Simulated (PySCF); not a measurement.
Someone meant to run PySCF with HF/def2-TZVP, IEF-PCM(water) on P (SMILES [P-]), charge -1, triplet.

The PySCF input:
```python
from pyscf import gto, scf, solvent

mol = gto.Mole()
mol.atom = '''
    P     0.000000    0.000000    0.000000
'''
mol.basis = 'def2-tzvp'
mol.charge = -1
mol.spin = 2
mol.verbose = 3
mol.build()

mf = scf.UHF(mol)
mf.PCM()
mf.kernel()
```

The log (banner, timings and long lists left out):

```
converged SCF energy = -340.68630353109  <S^2> = 2.0125412  2S+1 = 3.0083492
```

Problem. Find the mistake and give the fix.

Solution. mf.PCM() returns a new object, which wasn't kept. The run ends without an error, but with the wrong result: -340.68630 Eh against -340.79597 Eh for the correct input (68.8 kcal/mol). Mend: mf = mf.PCM().
```diff
 mf = scf.UHF(mol)
-mf.PCM()
+mf = mf.PCM()
+mf.with_solvent.method = 'IEF-PCM'
+mf.with_solvent.eps = 78.3553
 mf.kernel()
```
